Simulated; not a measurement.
Pm III, configuration [Xe] 4f5 (the NIST ground configuration).

Calculated with a radial shooting solver on a logarithmic mesh with Libxc functionals: scalar-relativistic Kohn-Sham, BLYP, spin-polarised, spherical densities, finite nucleus; open shells are filled with parallel spins first (spin-orbit coupling, left out, can overturn this in heavy ions); Fermi nuclear charge, rms radius 4.962 fm.

Energy parts (eV):
part                      energy
total                 -272665.84
kinetic                290803.46
electron-nucleus      -662199.61
Hartree                104969.82
exchange-correlation    -6239.50

Orbitals (lengths in bohr, moments of r in powers of bohr):
orbital  occ.  eigenvalue (eV)   <1/r>
1s up       1        -45035.84   67.42
1s down     1        -45035.84   67.42
2s up       1        -7332.736   15.59
2s down     1        -7332.717   15.59
2p up       3        -6550.536   14.67
2p down     3        -6550.524   14.67
3s up       1        -1608.858   5.692
3s down     1        -1607.435   5.696
3p up       3        -1363.214   5.373
3p down     3        -1361.799   5.377
3d up       5        -1026.136   5.100
3d down     5        -1025.041   5.103
4s up       1        -331.1704   2.386
4s down     1        -327.3845   2.387
4p up       3        -250.5845   2.197
4p down     3        -246.7996   2.197
4d up       5        -136.7561   1.923
4d down     5        -132.9964   1.922
4f up       5         -16.1054   1.322
4f down     0         -12.9235   1.274
5s up       1         -55.6658  0.9248
5s down     1         -53.4732  0.9110
5p up       3         -36.1914  0.7809
5p down     3         -34.5210  0.7645

The highest occupied level is 4f up at -16.105 eV. Summed over all electrons, <r^2> = 41.41 bohr^2, which gives a Langevin (diamagnetic) susceptibility term of -32.8 x 10^-6 cm^3/mol. The density falls to 0.001 e/bohr^3 at r = 3.57 bohr. The spin density at the nucleus is 0.140 e/bohr^3 (1s 0.007, 2s -0.410, 3s -7.826, 4s -0.108, 5s 8.478). The electron density at the nucleus is 5.14e+05 e/bohr^3 (large components only). Spin moment in Bohr magnetons: 5. For comparison, the ionisation energy in NIST's Atomic Spectra Database is 22.4 eV (semi-empirical). In exact Kohn-Sham theory the highest level is minus the ionisation energy, but local and semilocal functionals leave it too shallow, through self-interaction and a potential that decays too fast; potentials with the right tail come closer.

The calculation behind this took 0.2 s (wall time) on one thread (processor not recorded).
